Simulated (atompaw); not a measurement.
# Zr (Z = 40): PAW (atompaw) pseudisation with PBE, scalar-relativistic reference atom.

atompaw 4.2.0.5 input, output lines left out:

```
Zr 40
GGA-PBE scalarrelativistic loggrid 1500 logderivrange -2 5 176
5 5 4 0 0 0
5 1 0
4 2 2
0 0 0
c
c
c
c
v
c
c
c
v
c
v
2
3.00 2.70 2.35 2.10
y
0.15
n
y
0.4
n
y
1.65
n
custom polynom2 7 10 vanderbiltortho sinc
bessel
3.00
3.00
3.00
3.00
3.00
2.25
```

All-electron outer shells of the reference configuration (PBE, scalar-relativistic, ld1.x):

```
shell  level (eV)  outermost node (bohr)  outermost maximum (bohr)
   4s      -54.50                   0.55                      1.08
   4p      -32.46                   0.56                      1.17
   5s       -4.44                   1.47                      3.15
   4d       -3.60                   0.58                      1.59
   5p       -1.47                   1.70                      4.15
```

Results:

- Cutoffs needed: 12 Ry and 30 Ry (the cutoffs (Ry, on a coarse ladder) from which the occupation-weighted sum of valence levels, in a spherical-Bessel basis at the reference potential, stays within 10 and 1 mRy of its value at 400 Ry)
- Ghost test: no extra level below or beside the all-electron valence levels (s, p, d, f tested) (spherical-Bessel basis up to 400 Ry, 20 bohr box)
- Lowest eigenvalue of the overlap operator: 0.48 (s channel)
- Overlap eigenvalues printed by atompaw (projector basis): 0.348, 1.2, 2.19, 33.8, 557, 8.39e+03
- Share of each valence orbital outside the PAW sphere: 5s 68 %, 5p 89 %, 4d 22 %

Generation and tests took about 6.5 s on one core of a shared server CPU.
